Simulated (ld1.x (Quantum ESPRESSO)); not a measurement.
## Building the TM semilocal potential for At (BP86, scalar-relativistic).

```
Element                 : At (Z = 85)
Generator               : ld1.x (Quantum ESPRESSO) 7.5
Type                    : norm-conserving Troullier–Martins (semilocal form)
Functional              : BP86
Relativity              : scalar-relativistic
Frozen core             : [Xe] 4f14 5d10
Valence charge          : 7
Reference configuration : 6s1 6p6
Partial waves           : 6p (bound): rc 2.00 bohr; 6s (bound): rc 1.50 bohr
Local potential         : the s channel
Core correction         : a·sin(br)/r model core inside 0.90 bohr
```

- Cutoffs needed: 45 Ry and 100 Ry (the cutoffs (Ry, on a coarse ladder) from which the occupation-weighted sum of valence levels, in a spherical-Bessel basis at the reference potential, stays within 10 and 1 mRy of its value at 400 Ry)
- Ghost test: no extra level below or beside the all-electron valence levels (p, s tested); the semilocal form is local in each channel, so this says nothing of the separable form that plane-wave codes build from it (spherical-Bessel basis up to 400 Ry, 20 bohr box)
- Largest excitation error: -195 meV (all-electron minus pseudo) for 6s2 6p1, out of 7 test configurations

Cost: the run behind this took 2.7 s of wall time on one thread (processor not recorded).
